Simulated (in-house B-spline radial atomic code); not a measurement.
Inner levels of tennessine as electrons are removed. A shift is the extra binding of the orbital against the neutral atom ([Rn] 5f14 6d10 7s2 7p5). The density at the nucleus is averaged over the nuclear charge. Computed with a B-spline radial code for spherical atoms: Dirac-Hartree-Fock, average of the configuration, finite nuclei.

For ions that NIST doesn't list, the configuration is carried over from the isoelectronic series.

```csv
ion,configuration,shift of 4f7/2 (eV),shift of 3s1/2 (eV),shift of 3p3/2 (eV),radius of 4f7/2 (bohr),radius of 3s1/2 (bohr),radius of 3p3/2 (bohr),Σ<r²> (bohr²),change of density at nucleus (bohr⁻³)
Ts21+,[Rn] 5f10,463.74,473.09,472.04,0.23803,0.09836,0.11585,18.043,7956.4
Ts22+,[Rn] 5f9,505.62,516.77,515.54,0.23786,0.098359,0.11584,17.387,10567.3
Ts23+,[Rn] 5f8,?,?,?,?,?,?,?,?
Ts24+,[Rn] 5f7,591.78,606.89,605.28,0.23751,0.098355,0.11583,16.148,16022.3
Ts25+,[Rn] 5f6,?,?,?,?,?,?,?,?
Ts26+,[Rn] 5f5,681.04,700.65,698.59,0.23711,0.09835,0.11582,14.996,21783.1
```

Question: Fill in the row of Ts23+.

Answer: shift of 4f7/2 (eV): 548.31; shift of 3s1/2 (eV): 561.37; shift of 3p3/2 (eV): 559.96; radius of 4f7/2 (bohr): 0.23769; radius of 3s1/2 (bohr): 0.098357; radius of 3p3/2 (bohr): 0.11584; Σ<r²> (bohr²): 16.756; change of density at nucleus (bohr⁻³): 13257.4.

Question: Fill in the row of Ts25+.

Answer: shift of 4f7/2 (eV): 636.03; shift of 3s1/2 (eV): 653.32; shift of 3p3/2 (eV): 651.49; radius of 4f7/2 (bohr): 0.23732; radius of 3s1/2 (bohr): 0.098353; radius of 3p3/2 (bohr): 0.11582; Σ<r²> (bohr²): 15.562; change of density at nucleus (bohr⁻³): 18864.3.

Cost: 7 timed runs behind this took 1.2 to 3.8 s of wall time each (median 2.3 s), on one thread (processor not recorded).
